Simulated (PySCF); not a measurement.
Match each property card to its molecule.

Structures:
1. `[SiH3]Oc1ccc(Br)cc1`
2. `CC(C)[C@H]1CS1`
3. `[C-]#[N+]C#CC`
4. `OB(O)C1CC1`

Card P (geometry PBE0-D3(BJ)/def2-SVP):
- Rotational constants A, B, C: 6.856, 2.500, 2.136 GHz
- Static isotropic polarisability (CAM-B3LYP/def2-SVPD): 55.3 au
- Dipole moment (CAM-B3LYP/def2-SVPD): 1.36 D
- 13C chemical shifts (computed TMS as zero) by class (GIAO PBE0/pcSseg-1): 6.6 (2 C), -3.6 (1 C) ppm
- Lowest singlet excitation (TDDFT CAM-B3LYP/def2-SVPD): 7.72 eV (161 nm, f = 0.000)
- Lowest triplet excitation (Tamm–Dancoff) (TDA CAM-B3LYP/def2-SVPD): 7.60 eV
- Vertical ionisation energy (ΔSCF CAM-B3LYP/def2-SVPD): 10.62 eV

Card Q (geometry PBE0-D3(BJ)/def2-SVP):
* Rotational constants A, B, C: 5.073, 1.950, 1.518 GHz
* Static isotropic polarisability (B3LYP/def2-SVPD): 81.2 au
* Lowest singlet excitation (TDDFT B3LYP/def2-SVPD): 4.81 eV (258 nm, f = 0.000)
* HOMO energy (B3LYP/def2-SVPD): -6.28 eV
* 13C chemical shifts (computed TMS as zero) by class (GIAO HF/pcSseg-2): 38.9 (1 C), 36.7 (1 C), 23.7 (1 C), 23.5 (1 C), 22.9 (1 C) ppm

Card R (geometry PBE0-D3(BJ)/def2-SVP):
- Rotational constants A, B, C: 4.417, 0.338, 0.315 GHz
- Static isotropic polarisability (B3LYP/def2-SVPD): 125.3 au
- Strongest line among the 6 lowest singlet transitions (TDDFT B3LYP/def2-SVPD): S3 at 5.42 eV (229 nm, f = 0.285)
- Lowest singlet excitation (TDDFT B3LYP/def2-SVPD): 4.77 eV (260 nm, f = 0.020)
- Point group: Cs
- Dipole moment (B3LYP/def2-SVPD): 2.15 D
- HOMO energy (B3LYP/def2-SVPD): -6.43 eV

Card S (geometry PBE0-D3(BJ)/def2-SVP):
- Rotational constants A, B, C: 158.079, 2.195, 2.195 GHz
- Static isotropic polarisability (B3LYP/def2-SVPD): 58.6 au
- Dipole moment (B3LYP/def2-SVPD): 4.30 D
- Lowest triplet excitation (Tamm–Dancoff) (TDA B3LYP/def2-SVPD): 4.23 eV
- Isotropic shieldings of nuclei other than C and H, by class (GIAO PBE0/pcSseg-1): 86 (1 N) ppm
- Largest of the computed one-bond spin–spin couplings (means over like bonds) (B3LYP/pcJ-1): 13C–13C +267.3, 13C–1H +140.1 (×3), 13C–13C +82.0, 15N–13C -59.9, 15N–13C -8.6 Hz

Species are written as SMILES; each is one conformer at its optimised geometry, gas phase, non-relativistic unless stated; the electronic structure was computed with PySCF and density fitting. NMR classes are plain means over equivalent atoms (diastereotopic ones count apart unless rotation or inversion swaps them), as if these changed places fast.

Question: Which card belongs to which structure?

Answer: P = 4, Q = 2, R = 1, S = 3. What ties each card to its structure:
- 1 (card R), C6H7BrOSi, monoisotopic mass 201.9 u, 9 heavy atoms: an asymmetric top with C = 0.315 GHz, the lowest such constant on the cards; polarisability 125.3 au for 100 electrons; dipole 2.15 D.
- 2 (card Q), C5H10S, monoisotopic mass 102.1 u, 6 heavy atoms: 5 C in 5 classes; the least shielded carbon (38.9 ppm) is an sp3 carbon bound to sulfur; an asymmetric top with C = 1.518 GHz; polarisability 81.2 au for 56 electrons.
- 3 (card S), C4H3N, monoisotopic mass 65.0 u, 5 heavy atoms: a prolate symmetric top with C = 2.195 GHz, the highest such constant on the cards; polarisability 58.6 au for 34 electrons; dipole 4.30 D.
- 4 (card P), C3H7BO2, monoisotopic mass 86.1 u, 6 heavy atoms: 3 C in 2 classes; the least shielded carbon (6.6 ppm) is a three-membered-ring carbon; an asymmetric top with C = 2.136 GHz; polarisability 55.3 au for 46 electrons; dipole 1.36 D.

Wall time of the runs: PBE0/pcSseg-1 NMR shielding (2 runs, 8 to 13 atoms), 5.3 to 11 s each; B3LYP/pcJ-1 indirect spin-spin coupling (8 atoms), 17 s; PBE0-D3(BJ)/def2-SVP geometry optimisation (4 runs, 8 to 16 atoms), 14 s to 2.4 min each; HF/pcSseg-2 NMR shielding (16 atoms), 54 s; TDDFT B3LYP/def2-SVPD (3 runs, 8 to 16 atoms), 36 s to 1.7 min each; TDDFT CAM-B3LYP/def2-SVPD (13 atoms), 2.7 min. They ran on one thread of various Arm Neoverse and Intel Xeon processors (where recorded). Each time covers all that its run computed. Some hosts were shared with other jobs.
